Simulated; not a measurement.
`CCS[SiH2]C` + `CCB(O)O` → `CCB(O)OC` + `CCS[SiH3]`  (substitution at a C–Si bond)

Calculated with an electronic-structure code (gas phase, PBE0-D4/def2-TZVP geometries, no zero-point term in ΔE). CBS: MP2 limit from def2 TZ/QZ plus the TZ coupled-cluster correction, frozen cores. This one scheme is used for every species. Functionals use def2-TZVPP. B3LYP here is the variant with VWN-RPA as its local correlation; programs differ in this. One conformer a species, not always the lowest.

Task: Is it downhill or uphill in electronic energy at CCSD(T)/CBS, and by how much? (An estimate is asked.)

Result: The calculation gave: Uphill: ΔE = +102.1 kJ/mol.

Task: What do these levels give: B3LYP-D4, PBE0, MP2/def2-TZVPP, HF/def2-QZVPP, SCS-MP2/def2-QZVPP, HF/CBS(def2)? (Estimate.)

Result: The calculation gave: B3LYP-D4 95.0, PBE0 101.0, MP2/def2-TZVPP 105.7, HF/def2-QZVPP 85.1, SCS-MP2/def2-QZVPP 99.5, HF/CBS(def2) 85.0 kJ/mol.

Largest T1 diagnostic among the species: 0.011.

In def2-TZVPP, CCSD(T) changes the Hartree–Fock value by +13.2 kJ/mol (the triples alone add +1.1 kJ/mol) and MP2 changes it by +20.5 kJ/mol.

Wall-clock times of runs on species here: PBE0-D4/def2-TZVP vibrational analysis (2 runs), 4.5 to 6.6 min each. They ran on 2 to 4 threads of Intel Xeon at 2.5 GHz (where recorded). Some shared hosts; development build.
